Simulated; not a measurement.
Program: an electronic-structure code. Geometries: PBE0-D4/def2-TZVP. ΔE: electronic, gas phase. CCSD(T)/CBS adds triple-zeta CCSD(T) − MP2 to the extrapolated MP2 energy (def2 sets, frozen cores). Functionals use def2-TZVPP. B3LYP here is the variant with VWN-RPA as its local correlation; programs differ in this. For Ge outer-core shells are correlated without core-valence functions, which leaves a few kJ/mol of doubt a bond. Scalar relativity is left out up to krypton. One conformer a species, not always the lowest.

Consider the formal exchange of groups at the Si–O bond: `CO[Si](O)(O)O[SiH3]` + `[CH2]1[NH][GeH2]1` → `[SiH3][GeH]1[CH2][NH]1` + `CO[Si](O)(O)O`.

```json
{"level": "PBE-D4", "ΔE (kJ/mol)": "58.8", "difference from CCSD(T)/CBS": "-22.8"}
{"level": "r2SCAN-D4", "ΔE (kJ/mol)": "75.6", "difference from CCSD(T)/CBS": "-6.0"}
{"level": "PBE0-D4", "ΔE (kJ/mol)": "68.7", "difference from CCSD(T)/CBS": "-12.9"}
{"level": "B3LYP-D4", "ΔE (kJ/mol)": "84.3", "difference from CCSD(T)/CBS": "2.7"}
{"level": "ωB97X-V", "ΔE (kJ/mol)": "85.1", "difference from CCSD(T)/CBS": "3.5"}
{"level": "ωB97M-V", "ΔE (kJ/mol)": "85.1", "difference from CCSD(T)/CBS": "3.5"}
{"level": "B2PLYP", "ΔE (kJ/mol)": "85.4", "difference from CCSD(T)/CBS": "3.8"}
{"level": "PBE", "ΔE (kJ/mol)": "57.7", "difference from CCSD(T)/CBS": "-23.9"}
{"level": "r2SCAN", "ΔE (kJ/mol)": "75.0", "difference from CCSD(T)/CBS": "-6.6"}
{"level": "PBE0", "ΔE (kJ/mol)": "67.6", "difference from CCSD(T)/CBS": "-14.0"}
{"level": "B3LYP", "ΔE (kJ/mol)": "82.8", "difference from CCSD(T)/CBS": "1.2"}
{"level": "HF/def2-TZVPP", "ΔE (kJ/mol)": "114.9", "difference from CCSD(T)/CBS": "33.3"}
{"level": "MP2/def2-TZVPP", "ΔE (kJ/mol)": "83.9", "difference from CCSD(T)/CBS": "2.3"}
{"level": "SCS-MP2/def2-TZVPP", "ΔE (kJ/mol)": "90.7", "difference from CCSD(T)/CBS": "9.1"}
{"level": "CCSD/def2-TZVPP", "ΔE (kJ/mol)": "88.1", "difference from CCSD(T)/CBS": "6.5"}
{"level": "CCSD(T)/def2-TZVPP", "ΔE (kJ/mol)": "83.0", "difference from CCSD(T)/CBS": "1.4"}
{"level": "HF/def2-QZVPP", "ΔE (kJ/mol)": "118.2", "difference from CCSD(T)/CBS": "36.6"}
{"level": "MP2/def2-QZVPP", "ΔE (kJ/mol)": "84.2", "difference from CCSD(T)/CBS": "2.6"}
{"level": "SCS-MP2/def2-QZVPP", "ΔE (kJ/mol)": "91.4", "difference from CCSD(T)/CBS": "9.8"}
{"level": "HF/CBS(def2)", "ΔE (kJ/mol)": "118.6", "difference from CCSD(T)/CBS": "37.0"}
{"level": "MP2/CBS(def2)", "ΔE (kJ/mol)": "82.5", "difference from CCSD(T)/CBS": "0.9"}
{"level": "CCSD/CBS(def2)", "ΔE (kJ/mol)": "86.7", "difference from CCSD(T)/CBS": "5.1"}
{"level": "CCSD(T)/CBS", "ΔE (kJ/mol)": "81.6", "difference from CCSD(T)/CBS": "0"}
```

Largest T1 diagnostic among the species: 0.013.

In def2-TZVPP, CCSD(T) changes the Hartree–Fock value by −31.9 kJ/mol (the triples alone add −5.1 kJ/mol) and MP2 changes it by −31.0 kJ/mol. From PBE to PBE0 (25 % exact exchange), in def2-TZVPP and without D4, ΔE moves by +9.9 kJ/mol.

CCSD(T)/CBS has its own doubt, a few kJ/mol and more with outer-core shells, so smaller differences from it don't rank the levels.

Wall-clock times of runs on species here (8 to 15 atoms): PBE-D4/def2-TZVPP single point (4 runs), 2.4 to 2.9 s each on 2 to 4 threads, plus one NVIDIA H100 GPU for one of the runs; B3LYP-D4/def2-TZVPP single point (4 runs), 3.4 to 6 s each on 2 to 4 threads, plus one NVIDIA H100 GPU for one of the runs; wB97X-V/def2-TZVPP single point (4 runs), 4 to 9.5 s each on 2 to 4 threads, plus one NVIDIA H100 GPU for one of the runs; wB97M-V/def2-TZVPP single point (4 runs), 4.6 to 15 s each on 2 to 4 threads, plus one NVIDIA H100 GPU for one of the runs; PBE0-D4/def2-TZVP relaxation (4 runs), 25 s to 2.6 min each on 2 to 4 threads, plus one NVIDIA H100 GPU for one of the runs; PBE0-D4/def2-TZVP vibrational analysis (2 runs), 94 s to 3.2 min each on 2 to 4 threads. They ran on various AMD EPYC and Arm Neoverse processors. The hosts and some GPUs were shared, so the times are rough. The program was a development build.
